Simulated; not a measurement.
All-electron atom: Np IV in [Rn] 5f4. All-electron calculation, Dirac Kohn-Sham, LDA (Slater exchange, VWN5 correlation), spin-unpolarised, spherical densities, finite nucleus; open shells fill j = l - 1/2 first; Fermi nuclear charge, rms radius 5.7436 fm. Program: a radial shooting solver on a logarithmic mesh with Libxc functionals.

Radial electron density D(r) = 4 pi r^2 rho(r):

```
   r/bohr * D(r) (the largest magnitude, 179, reaches the edge; | marks zero)
 0.002471 |                     *
 0.002876 |                        *
 0.003349 |                            *
 0.003898 |                               *
 0.004538 |                                   *
 0.005283 |                                      *
   0.0062 |                                         *
 0.007218 |                                           *
 0.008403 |                                            *
 0.009782 |                                           *
  0.01139 |                                          *
  0.01326 |                                        *
  0.01543 |                                       *
  0.01797 |                                      *
  0.02092 |                                       *
  0.02435 |                                          *
  0.02835 |                                              *
    0.033 |                                                   *
  0.03842 |                                                      *
  0.04473 |                                                      *
  0.05207 |                                                   *
  0.06062 |                                               *
  0.07057 |                                            *
  0.08215 |                                             *
  0.09564 |                                                 *
   0.1113 |                                                     *
   0.1296 |                                                   *
   0.1509 |                                            *
   0.1757 |                                    *
   0.2045 |                                *
   0.2381 |                                   *
   0.2771 |                                      *
   0.3226 |                                    *
   0.3756 |                            *
   0.4373 |                   *
   0.5091 |              *
   0.5926 |            *
   0.6899 |           *
   0.8096 |         *
   0.9425 |       *
    1.097 |     *
    1.277 |   *
    1.487 |  *
    1.731 | *
    2.015 | *
    2.346 |*
    2.731 *
     3.18 *
    3.702 *
    4.309 *
    5.017 *
     5.84 *
```

D(r) has 4 maxima, at r = 0.00868, 0.0416, 0.116, 0.286 bohr, and minima at 0.0178, 0.0729, 0.204 bohr, inside which lie 2.08, 10.86, 30.10 electrons.

Timing: the run behind this took 0.21 s (wall time) on one thread of Arm Neoverse V2. The host was shared, so the time is rough.
